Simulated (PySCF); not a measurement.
Gas-phase reaction: 2 SiH3 + CH2FCF3 + 2 F → 2 CH3SiF3 + 2 H

Computed with PySCF and rigid-rotor harmonic-oscillator thermochemistry at 1 bar. † marks an energy on the PBE0/def2-TZVP geometry and frequencies; other levels use their own. MP2 freezes the core. 6-31G* has spherical d functions here. Open shells (unrestricted): SiH3 (multiplicity 2), F (multiplicity 2, electronic degeneracy 6), H (multiplicity 2); the rest are closed-shell singlets. Spin-orbit splitting is ignored; it lowers the true energy and changes the entropy of F. B3LYP is the form with VWN-RPA correlation. MP2 isn't extrapolated to the basis-set limit; its ΔH°(298 K) is -1627.9 kJ in def2-SVP and -1831.0 kJ in def2-TZVPP. The harmonic model lacks anharmonicity and excited electronic states, which grow with temperature; levels with a mode under 35 cm⁻¹ are left out. Internal rotation in CH2FCF3, CH3SiF3 is treated as a harmonic vibration of one conformer, which makes the entropy rough.

ΔH° and ΔS° at 298 K: B3LYP/6-31G* -1589 kJ, -212 J/K; BLYP/def2-TZVP† -1655 kJ, -211 J/K; HF/6-31G* -1415 kJ, -212 J/K; M06-2X/def2-TZVP† -1739 kJ, -211 J/K; MP2/def2-SVP† -1628 kJ, -211 J/K; PBE/def2-SVP -1548 kJ, -205 J/K.

With the heat capacities included, give log10 K (1 bar) at 600, 1000, 1200, 1400, 2500 K from B3LYP/6-31G*, BLYP/def2-TZVP†, HF/6-31G*, M06-2X/def2-TZVP†, MP2/def2-SVP†, PBE/def2-SVP.


```csv
T (K),B3LYP/6-31G*,BLYP/def2-TZVP†,HF/6-31G*,M06-2X/def2-TZVP†,MP2/def2-SVP†,PBE/def2-SVP
600,127.5,133.3,112.4,140.6,130.9,124.3
1000,72.5,76.0,63.5,80.4,74.6,70.8
1200,58.8,61.7,51.3,65.4,60.5,57.4
1400,49.0,51.6,42.6,54.7,50.5,47.9
2500,23.3,24.8,19.9,26.6,24.2,22.9
```
